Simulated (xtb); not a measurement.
C3H9GeO3, charge +1, singlet, from a rough starting geometry (a state made from the parent by changing its charge); GFN2-xTB run with xtb.

Input for xtb:
```
$ xtb mol.xyz --gfn 2 --chrg 1 --opt vtight --json

# file mol.xyz
16

C     -0.77642292     2.70066529    -0.16844580
O      0.18874734     1.61970035    -0.03907230
Ge     0.04385907    -0.02472143     0.00334140
O      1.32410285    -1.00853290     0.27684139
C      2.71667265    -0.69836928     0.51075541
O     -1.52852414    -0.65472756    -0.19874941
C     -1.98888528    -2.02937425    -0.29279904
H     -1.34987236     2.64275593    -1.09893935
H     -1.45290437     2.79051356     0.66841045
H     -0.12148210     3.64972478    -0.25370625
H      2.88774165     0.05770193     1.26800421
H      3.20843499    -1.60227144     0.89394522
H      3.21597416    -0.45539747    -0.47334390
H     -3.08289868    -1.93814121    -0.07853240
H     -1.87453903    -2.47209620    -1.32168489
H     -1.55642992    -2.62942598     0.38198987
```

It wrote (shortened):

```
   ID    Z sym.   atoms
    1    6 C      1, 5, 7
    2    8 O      2, 4, 6
    3   32 Ge     3
    4    1 H      8-16

           -------------------------------------------------
          |                Calculation Setup                |
           -------------------------------------------------

           -------------------------------------------------
          |                 G F N 2 - x T B                 |
           -------------------------------------------------

          ...................................................
          :                      SETUP                      :
          :.................................................:
          :  # basis functions                  43          :
          :  # atomic orbitals                  42          :
          :  # shells                           24          :
          :  # electrons                        42          :
          :  max. iterations                   250          :
          :  Hamiltonian                  GFN2-xTB          :
          :  restarted?                      false          :
          :  GBSA solvation                  false          :
          :  PC potential                    false          :
          :  electronic temp.          300.0000000     K    :
          :  accuracy                    1.0000000          :
          :  -> integral cutoff          0.2500000E+02      :
          :  -> integral neglect         0.1000000E-07      :
          :  -> SCF convergence          0.1000000E-05 Eh   :
          :  -> wf. convergence          0.1000000E-03 e    :
          :  Broyden damping             0.4000000          :
          :  net charge                          1          :
          :  unpaired electrons                  0          :
          ...................................................

 iter      E             dE          RMSdq      gap      omega  full diag
   1    -23.9717264 -0.239717E+02  0.997E+00    2.93       0.0  T
   2    -23.7106959  0.261030E+00  0.746E+00    7.25       1.0  T
   3    -24.8483073 -0.113761E+01  0.526E+00    3.49       1.0  T
   4    -24.6122460  0.236061E+00  0.462E+00    2.94       1.0  T
   5    -24.8917981 -0.279552E+00  0.940E-01    3.89       1.0  T
   6    -24.8953872 -0.358912E-02  0.673E-01    3.83       1.0  T
   7    -24.8964944 -0.110719E-02  0.352E-01    3.81       1.0  T
   8    -24.8971070 -0.612652E-03  0.163E-01    3.77       1.0  T
   9    -24.8972633 -0.156235E-03  0.698E-02    3.75       1.0  T
  10    -24.8973022 -0.388879E-04  0.149E-02    3.74       1.7  T
  11    -24.8973051 -0.295930E-05  0.389E-03    3.74       6.4  T
  12    -24.8973051 -0.188582E-07  0.256E-03    3.74       9.8  T
  13    -24.8973052 -0.393024E-07  0.307E-04    3.74      81.6  T
  14    -24.8973052 -0.229097E-09  0.158E-04    3.74     158.4  T

   *** convergence criteria satisfied after 14 iterations ***

         :::::::::::::::::::::::::::::::::::::::::::::::::::::
         ::                     SUMMARY                     ::
         :::::::::::::::::::::::::::::::::::::::::::::::::::::
         :: total energy             -24.704365420029 Eh    ::
         :: gradient norm              0.133858268888 Eh/a0 ::
         :: HOMO-LUMO gap              3.736931239482 eV    ::
         ::.................................................::
         :: SCC energy               -24.897281061182 Eh    ::
         :: -> isotropic ES            0.084899813041 Eh    ::
         :: -> anisotropic ES         -0.004647996440 Eh    ::
         :: -> anisotropic XC          0.007221522321 Eh    ::
         :: -> dispersion             -0.008042178628 Eh    ::
         :: repulsion energy           0.192915641153 Eh    ::
         :: add. restraining           0.000000000000 Eh    ::
         :: total charge               1.000000000000 e     ::
         :::::::::::::::::::::::::::::::::::::::::::::::::::::

      -----------------------------------------------------------
     |                   =====================                   |
     |                        A N C O P T                        |
     |                   =====================                   |
     |               Approximate Normal Coordinate               |
     |                Rational Function Optimizer                |
      -----------------------------------------------------------
      -----------------------------------------------------------
     |                   =====================                   |
     |                        A N C O P T                        |
     |                   =====================                   |
     |               Approximate Normal Coordinate               |
     |                Rational Function Optimizer                |
      -----------------------------------------------------------

          ...................................................
          :                      SETUP                      :
          :.................................................:
          :   optimization level         verytight          :
          :   max. optcycles                   320          :
          :   ANC micro-cycles                  20          :
          :   degrees of freedom                42          :
          :.................................................:
          :   RF solver                   davidson          :
          :   write xtbopt.log                true          :
          :   linear?                        false          :
          :   energy convergence         0.1000000E-06 Eh   :
          :   grad. convergence          0.2000000E-03 Eh/α :
          :   maxmium RF displ.          1.0000000          :
          :   Hlow (freq-cutoff)         0.1000000E-01      :
          :   Hmax (freq-cutoff)         5.0000000          :
          :   S6 in model hess.         20.0000000          :
          ...................................................

[...]
 * total energy  :   -24.7183783 Eh     change       -0.1114874E-05 Eh
 * total energy  :   -24.7183798 Eh     change       -0.1515964E-05 Eh
 * total energy  :   -24.7183809 Eh     change       -0.1043343E-05 Eh
 * total energy  :   -24.7183824 Eh     change       -0.1547543E-05 Eh
 * total energy  :   -24.7183838 Eh     change       -0.1395653E-05 Eh
 * total energy  :   -24.7183858 Eh     change       -0.1998651E-05 Eh
 * total energy  :   -24.7183872 Eh     change       -0.1438788E-05 Eh
 * total energy  :   -24.7183878 Eh     change       -0.5341936E-06 Eh
 * total energy  :   -24.7183879 Eh     change       -0.1168868E-06 Eh
 * total energy  :   -24.7183869 Eh     change        0.1009456E-05 Eh
 * total energy  :   -24.7183881 Eh     change       -0.1194654E-05 Eh
 * total energy  :   -24.7183881 Eh     change       -0.7411191E-07 Eh
   *** GEOMETRY OPTIMIZATION CONVERGED AFTER 60 ITERATIONS ***
         :: total energy             -24.718388145483 Eh    ::
[...]
           -------------------------------------------------

    * Orbital Energies and Occupations

         #    Occupation            Energy/Eh            Energy/eV
      -------------------------------------------------------------
         1        2.0000           -0.9382167             -25.5302
       ...           ...                  ...                  ...
         9        2.0000           -0.7343046             -19.9814
        10        2.0000           -0.7336247             -19.9629
        11        2.0000           -0.7216633             -19.6375
        12        2.0000           -0.7216434             -19.6369
        13        2.0000           -0.7129084             -19.3992
        14        2.0000           -0.7129036             -19.3991
        15        2.0000           -0.7102704             -19.3274
        16        2.0000           -0.6449567             -17.5502
        17        2.0000           -0.6292114             -17.1217
        18        2.0000           -0.6193210             -16.8526
        19        2.0000           -0.6192881             -16.8517
        20        2.0000           -0.6150081             -16.7352
        21        2.0000           -0.6149563             -16.7338 (HOMO)
        22                         -0.4887342             -13.2991 (LUMO)
        23                         -0.3879614             -10.5570
        24                         -0.2461696              -6.6986
        25                         -0.2459885              -6.6937
        26                         -0.1445276              -3.9328
        27                         -0.1441545              -3.9226
        28                         -0.1380576              -3.7567
        29                         -0.0662976              -1.8040
        30                         -0.0660619              -1.7976
        31                         -0.0170779              -0.4647
        32                          0.0115257               0.3136
       ...                                ...                  ...
        42                          0.6956132              18.9286
      -------------------------------------------------------------
                  HL-Gap            0.1262221 Eh            3.4347 eV
             Fermi-level           -0.5518453 Eh          -15.0165 eV

     #   Z          covCN         q      C6AA      α(0)
     1   6 C        3.653     0.003    20.834     6.554
     2   8 O        1.630    -0.191    17.226     5.602
     3  32 Ge       2.448     0.500   214.546    28.970
     4   8 O        1.630    -0.191    17.226     5.602
     5   6 C        3.653     0.003    20.834     6.554
     6   8 O        1.630    -0.191    17.227     5.602
     7   6 C        3.653     0.003    20.835     6.554
     8   1 H        0.925     0.111     1.688     2.032
     9   1 H        0.925     0.110     1.699     2.038
    10   1 H        0.924     0.134     1.503     1.917
    11   1 H        0.925     0.110     1.699     2.039
    12   1 H        0.924     0.134     1.503     1.917
    13   1 H        0.925     0.111     1.688     2.032
    14   1 H        0.924     0.134     1.504     1.918
    15   1 H        0.925     0.111     1.687     2.031
    16   1 H        0.925     0.110     1.699     2.038

 Mol. C6AA /au·bohr⁶  :       2676.246870
 Mol. C8AA /au·bohr⁸  :      93831.977689
 Mol. α(0) /au        :         83.402046

Wiberg/Mayer (AO) data.
largest (>0.10) Wiberg bond orders for each atom

 ---------------------------------------------------------------------------
     #   Z sym  total        # sym  WBO       # sym  WBO       # sym  WBO
 ---------------------------------------------------------------------------
     1   6 C    3.862 --     8 H    0.970     9 H    0.965    10 H    0.944
                             2 O    0.910
     2   8 O    2.499 --     3 Ge   1.301     1 C    0.910     4 O    0.112
                             6 O    0.112
     3  32 Ge   4.147 --     6 O    1.301     2 O    1.301     4 O    1.301
     4   8 O    2.499 --     3 Ge   1.301     5 C    0.910     2 O    0.112
                             6 O    0.112
     5   6 C    3.862 --    13 H    0.970    11 H    0.965    12 H    0.944
                             4 O    0.910
     6   8 O    2.499 --     3 Ge   1.301     7 C    0.910     4 O    0.112
                             2 O    0.112
     7   6 C    3.862 --    15 H    0.970    16 H    0.964    14 H    0.945
                             6 O    0.910
     8   1 H    0.988 --     1 C    0.970
     9   1 H    0.988 --     1 C    0.965
    10   1 H    0.979 --     1 C    0.944
    11   1 H    0.988 --     5 C    0.965
    12   1 H    0.979 --     5 C    0.944
    13   1 H    0.988 --     5 C    0.970
    14   1 H    0.979 --     7 C    0.945
    15   1 H    0.988 --     7 C    0.970
    16   1 H    0.988 --     7 C    0.964
 ---------------------------------------------------------------------------

Topologies differ in total number of bonds
Writing topology from bond orders to xtbtopo.mol

molecular dipole:
                 x           y           z       tot (Debye)
 q only:       -0.013      -0.007      -0.019
   full:       -0.003      -0.010      -0.076       0.196
molecular quadrupole (traceless):
                xx          xy          yy          xz          yz          zz
 q only:        7.420       0.112       7.988       3.789      -0.677     -15.408
  q+dip:        5.267       0.079       5.671       2.690      -0.482     -10.938
   full:        4.988       0.076       5.367       2.548      -0.455     -10.355

optimized geometry written to: xtbopt.xyz

           -------------------------------------------------
          | TOTAL ENERGY              -24.718388145483 Eh   |
          | GRADIENT NORM               0.000052384269 Eh/α |
          | HOMO-LUMO GAP               3.434679248422 eV   |
           -------------------------------------------------

normal termination of xtb
```
